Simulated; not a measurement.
Total energies of InEt2Br (C₄H₁₀BrIn) from the program at PBE-D4/def2-TZVP, gas phase (1 Eh = 27.2114 eV = 2625.5 kJ/mol). The reference geometry is relaxed at PBE0-D4/def2-SVP.

```json
{"state": "charge 0 singlet", "geometry": "reference", "energy (Eh)": "-2922.24067"}
{"state": "charge 1 doublet", "geometry": "reference", "energy (Eh)": "-2921.93203"}
{"state": "charge 1 doublet", "geometry": "relaxed at PBE0-D4/def2-SVP", "energy (Eh)": "-2921.94685"}
{"state": "free In atom (doublet)", "geometry": "–", "energy (Eh)": "-190.11735"}
{"state": "free C atom (triplet)", "geometry": "–", "energy (Eh)": "-37.79597"}
{"state": "free H atom (doublet)", "geometry": "–", "energy (Eh)": "-0.49962"}
{"state": "free Br atom (doublet)", "geometry": "–", "energy (Eh)": "-2573.72072"}
```

In the def2 sets In takes a core potential; there is no spin–orbit coupling.

**Question.** Work out the vertical ionisation energy to the doublet.

**Answer.** E(charge 1 doublet) − E(charge 0 singlet) = -2921.93203 − (-2922.24067) = 0.30864 Eh = 8.40 eV. For comparison, −ε of the highest occupied level is 5.94 eV at this level, 2.46 eV less.

**Question.** How much does the charge 1 doublet relax, and what is the adiabatic ionisation energy?

**Answer.** Relaxation: -2921.93203 − (-2921.94685) = 0.01482 Eh = 0.40 eV. Adiabatic ionisation energy: 0.29382 Eh = 8.00 eV, without zero-point energy. 

**Question.** What is the binding energy per atom against free atoms?

**Answer.** Atoms: 1 × (-190.11735) + 4 × (-37.79597) + 10 × (-0.49962) + 1 × (-2573.72072) = -2920.01815 Eh. Binding: -2920.01815 − (-2922.24067) = 2.22252 Eh = 60.48 eV, or 3.78 eV for each of 16 atoms (no zero-point energy, no counterpoise term).

Run times: 3 timed runs behind this (PBE-D4/def2-TZVP single point; inputs of 16 atoms) took 1.7 to 2.3 s of wall time each, on one NVIDIA H100 GPU, with 2 threads of AMD EPYC 7R13. Launch command: `dft run in.yaml --threads 2 --pin off --events-out ev --progress --plain --max-ram 22528MiB --backend cuda --devices 0, --max-vram 18GiB`. The hosts and some GPUs were shared, so the times are rough. The program was a development build.
